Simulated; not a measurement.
A set of 12 reactions (ligand exchange), with CCSD(T)/CBS values in kJ/mol:

| reaction | ΔE |
| --- | --- |
| `C[CH2][Ge][F]` + HCl → `C[CH2][Ge][Cl]` + H–F | -19.5 |
| `O[SiH](I)[SiH2]F` + `O[SiH2]F` → `F[SiH2]O[SiH2]F` + `O[SiH2]I` | -140.0 |
| `O[BH][AlH2]` + HCl → `[AlH2][BH]Cl` + H₂O | 32.1 |
| `[CH3][In]([F])[SeH]` + HCl → `[F][In]([Cl])[SeH]` + CH₄ | -118.3 |
| `N[Si](F)([SiH3])S` + H–F → `N[Si](F)(F)[SiH3]` + H₂S | -83.6 |
| `B[Si](O)(F)OC` + HCl → `B[Si](O)(F)Cl` + CH₃OH | 7.3 |
| `[F][AlH][CH2][SiH3]` + H₂Te → `[SiH3][CH2][AlH][TeH]` + H–F | 58.8 |
| `[BH2][GeH2][BH]N` + CH₃OH → `[BH2][GeH2][O]C` + `BN` | -20.8 |
| `[NH2][In]([OH])[Br]` + HBr → `[OH][In]([Br])[Br]` + NH₃ | -117.5 |
| `CC(C)=CBF` + `N[SiH3]` → `FBN[SiH3]` + `C=C(C)C` | -104.0 |
| `OB(O)[O][GeH3]` + `[GeH3][SeH]` → `[GeH3][Se][GeH3]` + `OB(O)O` | -36.2 |
| `[NH2][Y]([NH2])[F]` + HCl → `[NH2][Y]([NH2])[Cl]` + H–F | -11.4 |

Computed with an electronic-structure code on PBE0-D4/def2-TZVP structures; ΔE is electronic, products minus reactants. CCSD(T)/CBS is the MP2 limit (def2-TZVPP, def2-QZVPP) plus CCSD(T) − MP2 in def2-TZVPP, frozen cores. This one scheme is used for every species. Functionals use def2-TZVPP. def2 core potentials past Kr. For Br, Ge, I, In, Se, Te, Y outer-core shells are correlated without core-valence functions, which leaves a few kJ/mol of doubt a bond. Scalar relativity is left out up to krypton. One conformer a species, not always the lowest.

(1) Give the mean, mean absolute and largest difference (level minus CCSD(T)/CBS, kJ/mol) for: PBE-D4, r2SCAN-D4, PBE0-D4, ωB97M-V, PBE, r2SCAN, PBE0, HF/def2-TZVPP, CCSD/def2-TZVPP, CCSD(T)/def2-TZVPP, HF/def2-QZVPP, MP2/def2-QZVPP, SCS-MP2/def2-QZVPP, HF/CBS(def2). (Best estimate.)

The largest T1 diagnostic in the set is 0.014, for `O[BH][AlH2]` (customary mark 0.02).

CCSD(T)/CBS is a level of theory with its own doubt, and the functionals carry their triple-zeta basis error, so these figures describe this set and don't rank the functionals.

Results:

(1) Computed: 
| level | mean | mean absolute | largest |
| --- | --- | --- | --- |
| PBE-D4 | 4.8 | 8.1 | 29.1 |
| r2SCAN-D4 | 1.4 | 4.3 | 8.2 |
| PBE0-D4 | 1.0 | 6.0 | 18.3 |
| ωB97M-V | 1.5 | 4.5 | 11.3 |
| PBE | 5.2 | 8.0 | 26.8 |
| r2SCAN | 1.4 | 4.7 | 10.1 |
| PBE0 | 1.3 | 5.0 | 16.1 |
| HF/def2-TZVPP | -7.4 | 17.1 | -29.1 |
| CCSD/def2-TZVPP | 1.1 | 5.3 | 9.9 |
| CCSD(T)/def2-TZVPP | 1.8 | 3.8 | 6.1 |
| HF/def2-QZVPP | -7.0 | 18.0 | -32.1 |
| MP2/def2-QZVPP | -1.8 | 2.7 | -7.5 |
| SCS-MP2/def2-QZVPP | -0.9 | 4.3 | -12.0 |
| HF/CBS(def2) | -7.0 | 18.1 | -32.5 |

Wall times of runs on species here (2 to 14 atoms): PBE-D4/def2-TZVPP single point (40 runs), 0.2 to 12 s each on 2 to 4 threads; r2SCAN-D4/def2-TZVPP single point (40 runs), 0.45 to 20 s each on 2 to 4 threads; CCSD(T)/def2-QZVPP single point (13 runs), 0.75 to 87 s each on 2 to 4 threads, plus one NVIDIA H100 GPU for 2 of the runs; wB97M-V/def2-TZVPP single point (40 runs), 0.55 to 20 s each on 2 to 4 threads; MP2/def2-QZVPP single point (27 runs), 3.4 to 40 s each on 2 to 4 threads, plus one NVIDIA H100 GPU for one of the runs; CCSD(T)/def2-TZVPP single point (40 runs), 0.25 s to 18 min each on 2 to 4 threads, plus one NVIDIA H100 GPU for 2 of the runs. They ran on various AMD EPYC, Arm Neoverse and Intel Xeon processors (where recorded). Some hosts and some GPUs were shared with other jobs. The program was a development build.
